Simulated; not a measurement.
`C[SiH2][GeH2][CH3]` + `[NH2][Hf]([OH])([OH])[OH]` → `C[O][Hf]([NH2])([OH])[OH]` + `C[SiH2][GeH3]`  (substitution at a C–Ge bond)

Computed with an electronic-structure code on PBE0-D4/def2-TZVP structures; ΔE is electronic, products minus reactants. CCSD(T)/CBS is the MP2 limit (def2-TZVPP, def2-QZVPP) plus CCSD(T) − MP2 in def2-TZVPP, frozen cores. def2 core potentials past Kr. For Ge, Hf outer-core shells are correlated without core-valence functions, which leaves a few kJ/mol of doubt a bond. Scalar relativity is left out up to krypton. Each species was taken in one conformer, which may not be the lowest.

`C[SiH2][GeH2][CH3]`:

Cartesian coordinates in Å:
```
C 0.851 0.315 -1.979
Si -0.847 0.113 -1.202
Ge -0.755 0.445 1.155
C 0.511 -0.797 1.997
H 1.242 1.318 -1.798
H 0.807 0.155 -3.058
H 1.557 -0.405 -1.558
H -1.365 -1.259 -1.473
H -1.806 1.079 -1.808
H -0.313 1.892 1.464
H -2.149 0.252 1.786
H 0.548 -0.629 3.073
H 1.512 -0.651 1.588
H 0.207 -1.828 1.813
```

`[NH2][Hf]([OH])([OH])[OH]`:

Cartesian coordinates in Å:
```
N -1.301 1.111 0.479
Hf 0.169 -0.169 -0.130
O 1.134 0.720 -1.554
O -0.699 -1.823 -0.637
O 1.413 -0.544 1.317
H -1.278 2.116 0.388
H -2.199 0.838 0.850
H 1.871 0.889 -2.130
H -0.754 -2.757 -0.810
H 1.644 -0.381 2.227
```

`C[O][Hf]([NH2])([OH])[OH]`:

```xyz
13

C    -1.455   -0.292    1.910
O    -0.745   -0.413    0.728
Hf    0.437   -0.156   -0.772
N     1.364    1.663   -0.644
O     1.829   -1.499   -0.706
O    -0.620   -0.141   -2.396
H    -2.533   -0.370    1.725
H    -1.176   -1.085    2.615
H    -1.262    0.674    2.392
H     2.256    1.838   -0.205
H     1.021    2.527   -1.038
H     2.226   -2.361   -0.643
H    -1.343   -0.385   -2.965
```

`C[SiH2][GeH3]`:

Cartesian coordinates in Å:
```
C -0.704 1.589 0.217
Si -0.378 -0.170 0.777
Ge 0.951 -1.349 -0.806
H -1.315 2.120 0.951
H -1.233 1.600 -0.739
H 0.233 2.137 0.093
H -1.663 -0.901 0.958
H 0.330 -0.172 2.088
H 2.308 -0.651 -1.011
H 0.247 -1.408 -2.175
H 1.224 -2.794 -0.353
```

| level | ΔE (kcal/mol) |
| --- | --- |
| SCS-MP2/def2-TZVPP | 18.0 |
| CCSD/CBS(def2) | 18.6 |

**Question.** What does CCSD(T)/CBS give? (Best estimate.)

**Answer.** The calculation gave: +18.8 kcal/mol. The listed levels differ from it by -0.8, -0.2 kcal/mol.

Largest T1 diagnostic among the species: 0.015.

In def2-TZVPP, CCSD(T) changes the Hartree–Fock value by +3.5 kcal/mol (the triples alone add +0.2 kcal/mol) and MP2 changes it by +5.4 kcal/mol. The D4 term adds +0.8 kcal/mol with B3LYP and +0.4 kcal/mol with PBE0; it sums over pairs of atoms, weighted by their polarisabilities, and B3LYP, whose exchange is more repulsive, gets the larger term.

B3LYP here is the variant with VWN-RPA as its local correlation; programs differ in this.

CCSD(T)/CBS has its own doubt, a few kJ/mol and more with outer-core shells, so smaller differences from it don't rank the levels.

Wall-clock times of runs on species here (10 to 14 atoms): PBE0-D4/def2-TZVPP single point (4 runs), 1.9 to 2.5 s each on 2 to 4 threads, plus one NVIDIA H100 GPU for 2 of the runs; MP2/def2-QZVPP single point (4 runs), 3.8 to 16 s each on 2 to 4 threads, plus one NVIDIA H100 GPU for 2 of the runs; CCSD(T)/def2-TZVPP single point (4 runs), 4 s to 4.6 min each on 2 to 4 threads, plus one NVIDIA H100 GPU for 2 of the runs; PBE0-D4/def2-TZVP relaxation (4 runs), 11 to 76 s each on 2 to 4 threads, plus one NVIDIA H100 GPU for 2 of the runs; PBE0-D4/def2-TZVP vibrational analysis (3 runs), 82 s to 2.5 min each on 2 to 4 threads, plus one NVIDIA H100 GPU for one of the runs. They ran on AMD EPYC 7R13 or Arm Neoverse V2 (where recorded). Some hosts and some GPUs were shared, and the program was a development build.
